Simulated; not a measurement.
Cost and result up the ladder for methyldiphenylsulfonium nonaflate (C17H13F9O3S2) (44 atoms). Charge 0, multiplicity 1. Geometry: r2SCAN-D4/def2-SVP.

| atom | x (Å) | y (Å) | z (Å) |
| --- | --- | --- | --- |
| C1 | -1.117 | -2.175 | 1.225 |
| S2 | -0.185 | -0.641 | 0.990 |
| C3 | -1.459 | 0.608 | 1.009 |
| C4 | -2.525 | 0.632 | 1.918 |
| C5 | -3.489 | 1.633 | 1.793 |
| C6 | -3.390 | 2.582 | 0.768 |
| C7 | -2.331 | 2.534 | -0.141 |
| C8 | -1.355 | 1.540 | -0.031 |
| C9 | 0.671 | -0.504 | 2.570 |
| C10 | 0.337 | 0.394 | 3.588 |
| C11 | 1.135 | 0.429 | 4.737 |
| C12 | 2.242 | -0.415 | 4.856 |
| C13 | 2.574 | -1.292 | 3.816 |
| C14 | 1.800 | -1.334 | 2.656 |
| H15 | -1.659 | -2.156 | 2.179 |
| H16 | -0.363 | -2.971 | 1.177 |
| H17 | -1.769 | -2.243 | 0.344 |
| H18 | -2.608 | -0.114 | 2.713 |
| H19 | -4.327 | 1.667 | 2.496 |
| H20 | -4.154 | 3.359 | 0.674 |
| H21 | -2.265 | 3.263 | -0.954 |
| H22 | -0.538 | 1.461 | -0.753 |
| H23 | -0.517 | 1.067 | 3.490 |
| H24 | 0.887 | 1.129 | 5.540 |
| H25 | 2.859 | -0.380 | 5.758 |
| H26 | 3.453 | -1.938 | 3.898 |
| H27 | 2.062 | -1.983 | 1.812 |
| O28 | 0.845 | -3.023 | -2.827 |
| S29 | 0.736 | -2.078 | -1.716 |
| O30 | -0.587 | -1.401 | -1.551 |
| O31 | 1.338 | -2.506 | -0.419 |
| C32 | 1.851 | -0.654 | -2.198 |
| F33 | 1.651 | 0.383 | -1.339 |
| F34 | 3.132 | -1.046 | -2.074 |
| C35 | 1.706 | -0.106 | -3.638 |
| F36 | 2.151 | -1.028 | -4.503 |
| F37 | 2.513 | 0.986 | -3.723 |
| C38 | 0.292 | 0.340 | -4.084 |
| F39 | -0.463 | -0.734 | -4.332 |
| F40 | -0.282 | 1.092 | -3.116 |
| C41 | 0.298 | 1.213 | -5.367 |
| F42 | -0.955 | 1.318 | -5.815 |
| F43 | 0.756 | 2.437 | -5.110 |
| F44 | 1.048 | 0.658 | -6.318 |

The program on 2 threads of AMD EPYC 7R13 on a shared host and a share (18 GiB) of an NVIDIA H100 80GB HBM3. Times are rough, and most runs start from the orbitals of an earlier one. r2SCAN0-D4/def2-TZVP serves as the yardstick here, not as an exact answer. Differences are given only for rows in sets of like size (and for xTB, whose basis is part of the method), since another set adds its own error. Binding counts from free atoms at the same level (C triplet, S triplet, H doublet, O triplet, F doublet; other spins of the atoms weren't run), without zero-point energy or a counterpoise term.

Correlated methods freeze 39 core orbitals. The rows differ in basis, and correlated rows in double-zeta sets carry the largest basis error. Single mean-field runs in def2-SVP, def2-TZVP are fitted with def2-universal-jkfit.

Run but left out: HF/STO-3G (restricted singlet, unstable in another Hartree–Fock run and untested here).

Correlated methods converge slowly with the basis, most of all in double-zeta sets.

```json
{"level": "PBE-D4/def2-SVP", "functions": "507", "wall time": "4.4 s", "binding energy per atom (eV)": "4.93", "difference from r2SCAN0-D4/def2-TZVP (eV)": "–", "remarks": "–"}
{"level": "PBE0-D4/def2-SVP", "functions": "507", "wall time": "4.7 s", "binding energy per atom (eV)": "4.76", "difference from r2SCAN0-D4/def2-TZVP (eV)": "–", "remarks": "–"}
{"level": "PBE0-D4/def2-TZVP", "functions": "1051", "wall time": "6 s", "binding energy per atom (eV)": "4.71", "difference from r2SCAN0-D4/def2-TZVP (eV)": "0.14", "remarks": "–"}
{"level": "BHLYP-D4/def2-TZVP", "functions": "1051", "wall time": "8 s", "binding energy per atom (eV)": "4.41", "difference from r2SCAN0-D4/def2-TZVP (eV)": "-0.16", "remarks": "–"}
{"level": "revPBE-D4/def2-TZVP", "functions": "1051", "wall time": "8 s", "binding energy per atom (eV)": "4.71", "difference from r2SCAN0-D4/def2-TZVP (eV)": "0.15", "remarks": "–"}
{"level": "MP2/def2-SVP", "functions": "507", "wall time": "8 s", "binding energy per atom (eV)": "4.55", "difference from r2SCAN0-D4/def2-TZVP (eV)": "–", "remarks": "restricted SCF unstable"}
{"level": "PBE-D4/def2-TZVP (with forces)", "functions": "1051", "wall time": "9 s", "binding energy per atom (eV)": "4.87", "difference from r2SCAN0-D4/def2-TZVP (eV)": "0.31", "remarks": "–"}
{"level": "r2SCAN0-D4/def2-TZVP", "functions": "1051", "wall time": "9.5 s", "binding energy per atom (eV)": "4.57", "difference from r2SCAN0-D4/def2-TZVP (eV)": "0.00", "remarks": "–"}
{"level": "r2SCAN-D4/def2-TZVP (with forces)", "functions": "1051", "wall time": "13 s", "binding energy per atom (eV)": "4.70", "difference from r2SCAN0-D4/def2-TZVP (eV)": "0.13", "remarks": "–"}
```
